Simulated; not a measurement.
Reactions of AlH8NSSi2, SMILES `[SiH3][N]([SiH3])[AlH][SH]`.

Computed with an electronic-structure code on PBE0-D4/def2-TZVP structures; ΔE is electronic, products minus reactants. CCSD(T)/CBS is the MP2 limit (def2-TZVPP, def2-QZVPP) plus CCSD(T) − MP2 in def2-TZVPP, frozen cores. This one scheme is used for every species. DFT in def2-TZVPP. def2 core potentials past Kr. For Hf outer-core shells are correlated without core-valence functions, which leaves a few kJ/mol of doubt a bond. One conformer a species, not always the lowest. Close contacts that the SMILES don't draw, and that count in the energies: S···Al 2.50 Å in `N[SiH2][AlH][SiH2]S`.

| reaction | MP2/CBS(def2) (kcal/mol) | B2PLYP (kcal/mol) | PBE-D4 (kcal/mol) | ωB97M-V (kcal/mol) |
| --- | --- | --- | --- | --- |
| `[SiH3][N]([SiH3])[AlH][SH]` + `NC[SiH3]` → `[SiH3]C[NH][AlH][SH]` + `[SiH3]N[SiH3]` | 3.1 | 1.5 | 2.5 | 2.8 |
| `[SiH3][N]([SiH3])[AlH][SH]` + `OBC(F)[SiH3]` → `F[CH]([SiH3])[AlH][SH]` + `OBN([SiH3])[SiH3]` | 2.0 | 1.2 | 0.4 | 1.2 |
| `[SiH3][N]([SiH3])[AlH][SH]` + `NC(N)=O` → `[NH2][AlH][N]([SiH3])[SiH3]` + `NC(=O)S` | 12.1 | 12.0 | 12.3 | 13.3 |
| `[SiH3][N]([SiH3])[AlH][SH]` + `CNN` → `C[NH][AlH][SH]` + `NN([SiH3])[SiH3]` | 8.8 | 6.9 | 7.4 | 8.1 |
| `[SiH3][N]([SiH3])[AlH][SH]` + CH₄ → `[CH3][AlH][N]([SiH3])[SiH3]` + H₂S | 29.9 | 28.8 | 28.6 | 27.9 |
| `[SiH3][N]([SiH3])[AlH][SH]` + CH₃NH₂ → `C[NH][AlH][SH]` + `[SiH3]N[SiH3]` | 3.3 | 1.4 | 2.9 | 2.8 |
| `[SiH3][N]([SiH3])[AlH][SH]` + HCl → `[SiH3][N]([SiH3])[AlH][Cl]` + H₂S | -12.8 | -13.4 | -11.1 | -13.2 |
| `[SiH3][N]([SiH3])[AlH][SH]` → `N[SiH2][AlH][SiH2]S` | 53.2 | 50.5 | 37.0 | 49.5 |
| `[SiH3][N]([SiH3])[AlH][SH]` + `[CH3][Hf]([F])([F])[F]` → `[CH3][AlH][N]([SiH3])[SiH3]` + `[F][Hf]([F])([F])[SH]` | -2.2 | -3.1 | -2.7 | -2.9 |
| `[SiH3][N]([SiH3])[AlH][SH]` + NH₃ → `[NH2][AlH][N]([SiH3])[SiH3]` + H₂S | 6.0 | 4.3 | 6.6 | 4.8 |

Problem. Give the CCSD(T)/CBS values in the same order. (An estimate is asked.)

Solution. The program gave: 3.1, 1.7, 12.6, 8.6, 28.9, 3.2, -12.6, 49.7, -2.0, 5.5 kcal/mol.

Largest T1 diagnostic: 0.016, for `[F][Hf]([F])([F])[SH]`.

Wall times of runs on species here (2 to 15 atoms): PBE-D4/def2-TZVPP single point (23 runs), 0.2 to 9.5 s each on 2 to 4 threads, plus one NVIDIA H100 GPU for 2 of the runs; PBE0-D4/def2-TZVP vibrational analysis (17 runs), 1.5 s to 5.3 min each on 2 to 4 threads, plus one NVIDIA H100 GPU for one of the runs. They ran on various AMD EPYC, Arm Neoverse and Intel Xeon processors (where recorded). Some hosts and some GPUs were shared with other jobs. The program was a development build.
